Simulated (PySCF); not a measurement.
## Ions at one geometry of [La(CO3)]+

PySCF 2.14.0, RKS PBE0, La def2-SVP with ECP46, O def2-SVP, C def2-SVP; non-relativistic Hamiltonian with scalar-relativistic core potentials where named; density fitting; no spin-orbit coupling; singlets restricted, open shells unrestricted. The geometry is relaxed for charge +1, singlet, vacuum:

```xyz
5

La    0.0000    0.0000   -0.5557
O     1.1030    0.0000    1.2823
O    -1.1030    0.0000    1.2823
C     0.0000    0.0000    2.1021
O     0.0000    0.0000    3.2783
```

Energies count from the relaxed state; an electron taken off or put on is at rest in vacuum. Charges and spins are Mulliken's.

```json
{"state": "charge +1, singlet, vacuum", "energy (eV)": "0.00", "spin squared": "0.00", "charge on La1 (e)": "1.49", "spin on La1 (e)": "0.00", "dipole about the centre of mass (D)": "11.78"}
{"state": "charge 0, doublet, vacuum", "energy (eV)": "-6.04", "spin squared": "0.75", "charge on La1 (e)": "0.67", "spin on La1 (e)": "1.04", "dipole about the centre of mass (D)": "8.64"}
```

Problem. What does the state charge +2, doublet, vacuum give?

Solution. energy (eV) 14.50, spin squared 0.76, charge on La1 (e) 1.85, spin on La1 (e) 0.02, dipole about the centre of mass (D) 4.74.

With an electron taken off (doublet) the charges change, summed by element, by La +0.36 e, O +0.50 e, C +0.13 e. The vertical ionisation energy is 14.50 eV, against −ε(HOMO) = 12.12 eV of the relaxed state. The level lies 2.4 eV too high, as is usual for semilocal functionals and global hybrids, which keep a self-interaction error.

With an electron put on (doublet) the charges change, summed by element, by La -0.82 e, O -0.17 e, C -0.01 e. The vertical electron affinity is 6.04 eV, against −ε(LUMO) = 7.62 eV of the relaxed state.

Open shells may have lower solutions than those found.
